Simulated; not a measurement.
All-electron atom: Co+ in [Ar] 3d8. All-electron calculation, non-relativistic Kohn-Sham, PBE, spin-polarised, spherical densities, point nucleus; open shells are filled with parallel spins first. Program: a radial shooting solver on a logarithmic mesh with Libxc functionals.

Radial electron density D(r) = 4 pi r^2 rho(r):

| r (bohr) | D(r) (e/bohr) | spin D(r) |
|---|---|---|
| 0.004817 | 3.006 | -0.0000938 |
| 0.005475 | 3.747 | -0.000117 |
| 0.006273 | 4.711 | -0.000147 |
| 0.007187 | 5.886 | -0.000183 |
| 0.008234 | 7.302 | -0.000227 |
| 0.009433 | 8.985 | -0.000280 |
| 0.01081 | 10.95 | -0.000341 |
| 0.01238 | 13.21 | -0.000410 |
| 0.01419 | 15.74 | -0.000489 |
| 0.01625 | 18.49 | -0.000574 |
| 0.01862 | 21.38 | -0.000663 |
| 0.02133 | 24.29 | -0.000753 |
| 0.02444 | 27.04 | -0.000840 |
| 0.028 | 29.43 | -0.000919 |
| 0.03208 | 31.23 | -0.000983 |
| 0.03675 | 32.24 | -0.00103 |
| 0.04211 | 32.35 | -0.00104 |
| 0.04786 | 31.61 | -0.00101 |
| 0.05483 | 30.11 | -0.000880 |
| 0.06282 | 28.23 | -0.000544 |
| 0.07197 | 26.50 | 0.000250 |
| 0.08245 | 25.50 | 0.00201 |
| 0.09447 | 25.73 | 0.00570 |
| 0.1082 | 27.37 | 0.0130 |
| 0.124 | 30.16 | 0.0266 |
| 0.1421 | 33.32 | 0.0507 |
| 0.1628 | 35.76 | 0.0909 |
| 0.1865 | 36.37 | 0.155 |
| 0.2136 | 34.51 | 0.250 |
| 0.2448 | 30.29 | 0.385 |
| 0.2804 | 24.74 | 0.563 |
| 0.3213 | 19.39 | 0.785 |
| 0.3681 | 15.73 | 1.04 |
| 0.4183 | 14.52 | 1.29 |
| 0.4793 | 15.33 | 1.55 |
| 0.5491 | 17.14 | 1.74 |
| 0.6291 | 18.48 | 1.84 |
| 0.7207 | 18.34 | 1.83 |
| 0.8257 | 16.53 | 1.71 |
| 0.946 | 13.53 | 1.51 |
| 1.084 | 10.16 | 1.26 |
| 1.242 | 7.092 | 0.991 |
| 1.423 | 4.685 | 0.740 |
| 1.63 | 2.983 | 0.522 |
| 1.867 | 1.858 | 0.345 |
| 2.139 | 1.135 | 0.212 |
| 2.451 | 0.6748 | 0.119 |
| 2.808 | 0.3830 | 0.0599 |
| 3.217 | 0.2032 | 0.0260 |
| 3.656 | 0.1031 | 0.00977 |
| 4.189 | 0.04495 | 0.00237 |
| 4.799 | 0.01707 | 0.0000573 |
| 5.499 | 0.005507 | -0.000295 |
| 6.3 | 0.001472 | -0.000173 |
| 7.217 | 0.0003176 | -0.0000600 |

D(r) has 3 maxima, at r = 0.0398, 0.181, 0.665 bohr, and minima at 0.0865, 0.422 bohr, inside which lie 2.12, 10.76 electrons.

Timing: the run behind this needed 0.21 s on one thread (processor not recorded).
